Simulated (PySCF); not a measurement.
Vertical ionisation of several complexes

Computed with PySCF 2.14.0, PBE0, def2-SVP on the ligands and scalar-relativistic core potentials on the metal (def2; Stuttgart 1997 for actinides; CRENBL for Ra), no spin-orbit coupling, vacuum. One electron is taken off at the relaxed geometry; the lower of the one or two spin states computed is given. Charges are Mulliken's.

```json
{"compound": "[Ra(CN)3]−", "state": "singlet", "point group": "D3h", "M–first ligand (Å)": "2.858", "ionisation energy (eV)": "6.14", "−ε(HOMO) (eV)": "4.48", "state after": "doublet", "change of charge on M (e)": "0.28", "spin on M after (e)": "0.01"}
{"compound": "[HgF3(H2O)]−", "state": "singlet", "point group": "Cs", "M–first ligand (Å)": "2.093", "ionisation energy (eV)": "5.65", "−ε(HOMO) (eV)": "3.20", "state after": "doublet", "change of charge on M (e)": "0.26", "spin on M after (e)": "0.08"}
{"compound": "[RaH3(H2O)]−", "state": "singlet", "point group": "Cs", "M–first ligand (Å)": "2.585", "ionisation energy (eV)": "2.89", "−ε(HOMO) (eV)": "1.24", "state after": "doublet", "change of charge on M (e)": "0.58", "spin on M after (e)": "-0.05"}
{"compound": "[HgOCl]−", "state": "singlet", "point group": "C∞v", "M–first ligand (Å)": "1.887", "ionisation energy (eV)": "2.51", "−ε(HOMO) (eV)": "0.78", "state after": "doublet", "change of charge on M (e)": "0.46", "spin on M after (e)": "0.00"}
{"compound": "[Y(SH)4]−", "state": "singlet", "point group": "S4", "M–first ligand (Å)": "2.620", "ionisation energy (eV)": "4.72", "−ε(HOMO) (eV)": "3.09", "state after": "doublet", "change of charge on M (e)": "0.12", "spin on M after (e)": "-0.09"}
```

What follows for compound [NoO(OH)]−, state singlet, point group Cs, M–first ligand (Å) 1.957?

ionisation energy (eV): 0.99, −ε(HOMO) (eV): -0.24, state after: doublet, change of charge on M (e): 0.71, spin on M after (e): 0.16.

One start shape was tried for each compound. Distances are means of the shortest metal–ligand contacts. Small gap, closed shell not tested for a spin-broken solution: [NoO(OH)]−. Open shells may have lower solutions than those found. Not shown here to be minima: [Y(SH)4]−.

Run times: 19 timed runs behind this (inputs of 3 to 9 atoms) needed 0.7 s to 4.3 min of wall time each (median 13 s), on 2 threads of various AMD EPYC, Arm Neoverse and Intel Xeon processors. The hosts were shared with other jobs.
